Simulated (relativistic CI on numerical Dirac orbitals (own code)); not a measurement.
Sensitivity of the levels of U XLII to α

Calculated at this level of theory: Dirac-Coulomb-Breit CI, KLI orbitals optimised for each configuration, derivatives by finite differences, unscaled Slater integrals, QED left out (own radial code, finite nucleus).

CI space (outside the closed core [Ar] 3d10 4p6 4d10): 4s²4f⁵, 4s²4f⁴5s, 4s²4f³5s², 4s4f⁴5s², 4f⁵5s². Levels of other configurations are missing.

With x = (α/α₀)² − 1 an excitation energy changes as ω = ω₀ + qx; K = 2q/ω₀ is the relative enhancement. Terms are leading LS components, so labels can repeat.

Lowest level 4s²4f⁵ ⁴G°5/2.

```tsv
Level	ω₀ (cm⁻¹)	q (cm⁻¹)	K
4s²4f⁵ ⁶H°7/2	76614.7	101800	2.66
4s²4f⁵ ⁶H°5/2	89750.7	96700	2.15
4s²4f⁵ ⁶F°3/2	96086.8	98180	2.04
4s²4f⁵ ⁶F°1/2	107740.6	106900	1.99
4s²4f⁵ ⁶H°9/2	115203.7	120600	2.09
4s²4f⁵ ²L°15/2	118981.7	89510	1.5
4s²4f⁵ ⁶H°11/2	130038.4	111600	1.72
4s²4f⁵ ⁴I°13/2	136029.2	106200	1.56
4s²4f⁵ ⁶F°7/2	137861.9	131000	1.9
4s²4f⁵ ⁶F°9/2	159737.9	129300	1.62
4s²4f⁵ ⁶F°5/2	177748.4	137500	1.55
4s²4f⁵ ⁴G°11/2	182609.6	139700	1.53
4s²4f⁵ ⁴I°9/2	192903.9	178500	1.85
4s²4f⁵ ⁶H°5/2	195070.5	184700	1.89
4s²4f⁵ ⁴M°15/2	198651.2	196600	1.98
4s²4f⁵ ⁴F°3/2	201284.3	177000	1.76
4s²4f⁵ ⁴K°11/2	203098.5	191400	1.89
4s²4f⁵ ⁶P°3/2	205213.9	137000	1.33
4s²4f⁵ ⁶H°13/2	206508.8	201600	1.95
4s²4f⁵ ²P°1/2	212653.7	183600	1.73
4s²4f⁵ ⁴M°17/2	215529.9	188900	1.75
4s²4f⁵ ⁴H°7/2	218421.5	172500	1.58
4s²4f⁵ ⁴G°7/2	226814.5	195600	1.73
```

At this charge energies of transitions that change n are usually good to better than 1 %, and those within a shell (Δn = 0) to a few per cent.
